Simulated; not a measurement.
Reactions of `[AlH2][O]C[SeH]`.

Isolated molecules relaxed with PBE0-D4/def2-TZVP; ΔE leaves out vibrations. CBS: MP2 limit from def2 TZ/QZ plus the TZ coupled-cluster correction, frozen cores. This one scheme is used for every species, atoms too. For atomizations the MP2-based limit and the directly extrapolated one differ by several kJ/mol either way, and by 10 to 25 for some Ge, Se and Sn compounds, so smaller differences from it don't rank the levels. No spin–orbit coupling; open shells (•) take unrestricted orbitals. Spin–orbit coupling would lower the free atoms: a little for Al, C, O; clearly for Se. For Ge, Se outer-core shells are correlated without core-valence functions, so the limit isn't a true one: a few kJ/mol of doubt a bond, and 10 to 20 or more in all where bonds break to atoms. Scalar relativity is left out up to krypton. Each species was taken in one conformer, which may not be the lowest. Close contacts that the SMILES don't draw, and that count in the energies: Se···Al 2.66 Å in `[AlH2][O]C[SeH]`.

**Question.** Order these by ΔE at CCSD(T)/CBS, lowest first. (An estimate is asked.)
A. `[AlH2][O]C[SeH]` → Al• + C• + 5 H• + O• + Se•
B. `[AlH2][O]C[SeH]` + `CC(C)N` → `CC(C)[NH][AlH2]` + `OC[SeH]`
C. `[AlH2][O]C[SeH]` + `OC[SiH](F)F` → `F[SiH](F)C[O][AlH2]` + `OC[SeH]`
D. `[AlH2][O]C[SeH]` + `C#CC=C` → `C=CC#C[SeH]` + `C[O][AlH2]`
E. `[AlH2][O]C[SeH]` → `C[O][AlH][SeH]`
F. `[AlH2][O]C[SeH]` + `C[O][GeH]([F])[Cl]` → `C[O][Ge]([F])([Cl])[SeH]` + `C[O][AlH2]`
G. `[AlH2][O]C[SeH]` + `N=CF` → `F/C=N\C[SeH]` + `[OH][AlH2]`

**Answer.** E (-143.0 kJ/mol), F (-80.2 kJ/mol), G (-10.9 kJ/mol), C (+17.3 kJ/mol), D (+25.9 kJ/mol), B (+60.5 kJ/mol), A (+2911.8 kJ/mol).

Largest T1 diagnostic: 0.018, for Al•.

Wall times of runs on species here (5 to 15 atoms): PBE0-D4/def2-TZVP relaxation (14 runs), 2.9 to 81 s each on 2 to 4 threads, plus one NVIDIA H100 GPU for one of the runs; PBE0-D4/def2-TZVP vibrational analysis (10 runs), 18 s to 4.3 min each on 2 to 4 threads. They ran on various AMD EPYC, Arm Neoverse and Intel Xeon processors (where recorded). Some hosts and some GPUs were shared, so the times are rough. The program was a development build.
